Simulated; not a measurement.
Kohn–Sham single points on `[GeH3][Al]1[CH2][SiH2]1`.

```yaml
crystal:
  periodic: [false, false, false]
  atoms:
    - {symbol: Ge, position_ang: [-1.297893, 2.186920, -0.698514]}
    - {symbol: Al, position_ang: [0.020189, 0.156232, -0.205776]}
    - {symbol: C, position_ang: [0.308020, -1.207800, 1.170140]}
    - {symbol: Si, position_ang: [1.446172, -1.690585, -0.295568]}
    - {symbol: H, position_ang: [-2.214857, 1.936118, -1.910663]}
    - {symbol: H, position_ang: [-2.185370, 2.623652, 0.481159]}
    - {symbol: H, position_ang: [-0.373662, 3.364517, -1.058216]}
    - {symbol: H, position_ang: [0.881602, -0.788714, 2.006227]}
    - {symbol: H, position_ang: [-0.406883, -1.932727, 1.557611]}
    - {symbol: H, position_ang: [2.904967, -1.791582, -0.017876]}
    - {symbol: H, position_ang: [0.983014, -2.913130, -1.008025]}
basis:
  gaussian: {orbitals: def2-TZVPP}
hamiltonian: {xc: {name: B2PLYP}}
```

```sh
$ dft run in.yaml --threads 4 --pin off --events-out ev --progress --plain --max-ram 10444MiB
```

Output, abridged:

```
Functional definition: B2PLYP
1532 factors; integrals over basis functions are off by at most 9.8e-4 eV
mean field evaluation 1: about -72113.7414 eV, gradient 5.0e1 eV
mean field evaluation 2: about -72113.8601 eV, gradient 5.0e1 eV
mean field evaluation 4: about -72119.8178 eV, gradient 4.4e0 eV
mean field evaluation 8: about -72119.8869 eV, gradient 5.8e-1 eV
mean field evaluation 16: about -72119.8873 eV, gradient 1.8e-4 eV
mean field -72119.88726321 eV, -2650.3569723076 hartree, gradient 9.2e-6 eV, S^2 0.000000; 0 other end points of the search recorded, 0 dependent functions left out
20 core orbitals not correlated: weight in the atoms' cores, before any rotation towards them, 1.000 or more for the frozen orbitals, at most 0.000 for the correlated occupied ones
reference -72119.88747061 eV, -2650.3569799292 hartree; 16, 16 occupied and 225, 225 virtual orbitals, 1532 factors
second order -21.19998189 eV of doubles, -0.00000000 eV of singles
Total energy: -72125.61146572 eV, -2650.5673328697 hartree
```

It took 7.5 s on 4 threads of an Arm Neoverse V1 on a shared host, with 0.69 GiB of host memory at the peak.

With the line `hamiltonian: {xc: {name: wB97M-V}}` and forces (abridged; 17 s):

```
Functional definition: wB97M-V
mean field evaluation 16: about -72138.0984 eV, gradient 2.0e-4 eV
mean field -72138.09840335 eV, -2651.0262193639 hartree, gradient 4.0e-5 eV, S^2 0.000000
Total energy: -72138.09846543 eV, -2651.0262216453 hartree
Atom 0 force    -0.003109     0.005558    -0.005806 eV/Å
Atom 1 force    -0.017788    -0.000748     0.033407 eV/Å
Atom 2 force    -0.014143     0.001638     0.011042 eV/Å
Atom 3 force     0.057125    -0.058935    -0.045905 eV/Å
Atom 4 force     0.070480     0.020656     0.093385 eV/Å
Atom 5 force     0.073480    -0.038194    -0.094351 eV/Å
Atom 6 force    -0.071876    -0.090650     0.026471 eV/Å
Atom 7 force    -0.034749    -0.027666    -0.054017 eV/Å
Atom 8 force     0.058523     0.058165    -0.031377 eV/Å
Atom 9 force    -0.169694     0.003304    -0.023100 eV/Å
Atom 10 force     0.051753     0.126871     0.090251 eV/Å
Dipole moment:    -0.128802     0.160177     0.064888 e Å
```
